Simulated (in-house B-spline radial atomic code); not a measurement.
Inner levels of rutherfordium as electrons are removed. A shift is the extra binding of the orbital against the neutral atom ([Rn] 5f14 6d2 7s2). The density at the nucleus is averaged over the nuclear charge. Computed with an all-electron radial atomic-structure program (B-spline basis): Dirac-Hartree-Fock, average of the configuration, finite nuclei.

For ions that NIST doesn't list, the configuration is carried over from the isoelectronic series.

```json
{"ion": "Rf95+", "configuration": "[He] 2s2 2p5", "shift of 1s1/2 (eV)": "11646", "radius of 1s1/2 (bohr)": "0.011225", "Σ<r²> (bohr²)": "0.01731", "change of density at nucleus (bohr⁻³)": "-821334"}
{"ion": "Rf96+", "configuration": "[He] 2s2 2p4", "shift of 1s1/2 (eV)": "12418.6", "radius of 1s1/2 (bohr)": "0.011219", "Σ<r²> (bohr²)": "0.014799", "change of density at nucleus (bohr⁻³)": "-856736"}
{"ion": "Rf97+", "configuration": "[He] 2s2 2p3", "shift of 1s1/2 (eV)": "13197.3", "radius of 1s1/2 (bohr)": "0.011212", "Σ<r²> (bohr²)": "0.012337", "change of density at nucleus (bohr⁻³)": "-892996"}
{"ion": "Rf98+", "configuration": "[He] 2s2 2p2", "shift of 1s1/2 (eV)": "?", "radius of 1s1/2 (bohr)": "?", "Σ<r²> (bohr²)": "?", "change of density at nucleus (bohr⁻³)": "?"}
{"ion": "Rf99+", "configuration": "[He] 2s2 2p1", "shift of 1s1/2 (eV)": "14773.5", "radius of 1s1/2 (bohr)": "0.011199", "Σ<r²> (bohr²)": "0.0075599", "change of density at nucleus (bohr⁻³)": "-968166"}
{"ion": "Rf100+", "configuration": "[He] 2s2", "shift of 1s1/2 (eV)": "15570.9", "radius of 1s1/2 (bohr)": "0.011192", "Σ<r²> (bohr²)": "0.0052415", "change of density at nucleus (bohr⁻³)": "-1.00712e+06"}
{"ion": "Rf101+", "configuration": "[He] 2s1", "shift of 1s1/2 (eV)": "?", "radius of 1s1/2 (bohr)": "?", "Σ<r²> (bohr²)": "?", "change of density at nucleus (bohr⁻³)": "?"}
{"ion": "Rf102+", "configuration": "1s2", "shift of 1s1/2 (eV)": "17113.8", "radius of 1s1/2 (bohr)": "0.011186", "Σ<r²> (bohr²)": "0.00035839", "change of density at nucleus (bohr⁻³)": "-3.30921e+06"}
{"ion": "Rf103+", "configuration": "1s1", "shift of 1s1/2 (eV)": "19479.8", "radius of 1s1/2 (bohr)": "0.011127", "Σ<r²> (bohr²)": "0.0001773", "change of density at nucleus (bohr⁻³)": "-8.88925e+06"}
```

(1) Fill in the row of Rf98+.

(2) Fill in the row of Rf101+.

Answers

(1) shift of 1s1/2 (eV): 13982.3; radius of 1s1/2 (bohr): 0.011206; Σ<r²> (bohr²): 0.0099249; change of density at nucleus (bohr⁻³): -930133.

(2) shift of 1s1/2 (eV): 16339.9; radius of 1s1/2 (bohr): 0.011192; Σ<r²> (bohr²): 0.0027828; change of density at nucleus (bohr⁻³): -2.14941e+06.

Run times: 10 timed runs behind this took 0.08 to 2.5 s of wall time each (median 0.34 s), on one thread (processor not recorded).
